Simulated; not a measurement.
Values are calculated unless marked as measured or tabulated.
All-electron atom: Sr III in [Kr] (the NIST ground configuration). Level of theory: non-relativistic Kohn-Sham, PBE, spin-polarised, spherical densities, point nucleus; relativity is left out, which matters for an element this heavy (a radial shooting solver on a logarithmic mesh with Libxc functionals).

Normalised radial functions P(r) = r R(r), r in bohr:

r             3d       4s       4p
0.002241  0.0000   0.0460   0.0010
0.002894  0.0000   0.0579   0.0017
0.003769  0.0001   0.0728   0.0028
0.004907  0.0001   0.0906   0.0046
0.00639   0.0003   0.1112   0.0076
0.008321  0.0005   0.1337   0.0124
0.01075   0.0011   0.1558   0.0197
0.014     0.0024   0.1758   0.0314
0.01822   0.0051   0.1879   0.0490
0.02373   0.0105   0.1846   0.0748
0.0309    0.0212   0.1568   0.1105
0.03991   0.0412   0.0978   0.1547
0.05197   0.0791   0.0003   0.2066
0.06768   0.1462  -0.1257   0.2546
0.08812   0.2581  -0.2503   0.2786
0.1138    0.4235  -0.3190   0.2519
0.1482    0.6584  -0.2745   0.1470
0.193     0.9404  -0.0799  -0.0401
0.2513    1.2148   0.2161  -0.2642
0.3273    1.3962   0.4634  -0.4255
0.4227    1.4040   0.4790  -0.4119
0.5505    1.2135   0.1775  -0.1689
0.7168    0.8809  -0.3367   0.2422
0.9333    0.5222  -0.8012   0.6527
1.215     0.2441  -0.9806   0.8835
1.57      0.0880  -0.8328   0.8500
2.044     0.0212  -0.5058   0.6121
2.662     0.0032  -0.2162   0.3282
3.466     0.0003  -0.0618   0.1264
4.513     0.0000  -0.0106   0.0319

3d: eigenvalue -144.63 eV, 0 radial nodes, <r> = 0.497 bohr, 90 % of the charge inside 0.804 bohr. 4s: eigenvalue -53.225 eV, 3 radial nodes at r = 0.0520, 0.208, 0.607 bohr, <r> = 1.38 bohr, 90 % of the charge inside 2.02 bohr. 4p: eigenvalue -36.453 eV, 2 radial nodes at r = 0.184, 0.618 bohr, <r> = 1.56 bohr, 90 % of the charge inside 2.32 bohr.

Cost: the calculation behind this needed 0.2 s of wall time on one thread (processor not recorded).
